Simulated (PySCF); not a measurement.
Species: In(H2O)Me3, C3H11InO.
Cartesian coordinates in Å at the PBE0-D3(BJ)/def2-SVP level; atoms count from 1:
```
atom  x, y, z in Å
In1   -0.092    0.071   -0.338
O2     0.189    0.131    2.098
H3     1.137    0.127    2.281
H4    -0.136   -0.715    2.432
C5     2.070    0.175   -0.641
H6     2.301    0.172   -1.718
H7     2.591   -0.688   -0.195
H8     2.494    1.101   -0.221
C9    -1.324    1.834   -0.647
H10   -1.537    1.963   -1.720
H11   -0.812    2.741   -0.293
H12   -2.286    1.744   -0.120
C13   -1.024   -1.905   -0.220
H14   -1.852   -1.917    0.508
H15   -0.300   -2.688    0.055
H16   -1.453   -2.180   -1.196
```

Method used: PySCF, PBE0-D3(BJ)/def2-SVP geometry optimisation, gas phase, def2 core potentials past Kr.

Question: Which atoms are bound to In1, and at what distances?

Answer: 4 atoms: C9 2.173 Å, C5 2.186 Å, C13 2.187 Å, O2 2.453 Å. The nearest atom not counted as bound is H10, at 2.75 Å.

Question: List the angles at In1.

Answer: 
| angle | degrees | distance of the outer atoms (Å) |
| --- | --- | --- |
| C5–In1–C9 | 120.2 | 3.78 |
| C9–In1–C13 | 119.9 | 3.77 |
| C5–In1–C13 | 118.2 | 3.75 |
| O2–In1–C9 | 100.7 | 3.57 |
| O2–In1–C5 | 91.3 | 3.32 |
| O2–In1–C13 | 91.0 | 3.31 |

Question: Describe the arrangement about In1 in numbers.

Answer: Angles from 91.0° to 120.2°; τ4 = (360° − α − β)/141° = 0.85 with α and β the two widest (0 for a square, 1 for a tetrahedron). The In–C distances aren't all alike: 2.173 to 2.187 Å.

Question: What are the other bond lengths?

Answer: O2–H3, O2–H4 0.965 Å; C5–H6 and 8 like bonds 1.101 Å.

Question: What are the rotational constants (commonest isotopes, rigid rotor)?

Answer: A = 2324, B = 2210, C = 2046 MHz: an asymmetric top.

Point group: near Cs, missed by 0.16 Å at most; the miss may be what the optimiser left on a soft mode. Charge 0, singlet. PBE0-D3(BJ)/def2-SVP frequencies: not computed here.

On AMD EPYC 7R43, one thread (shared host), this took 4.4 min of wall time and 0.52 GiB of memory at its peak. This is the geometry optimisation.
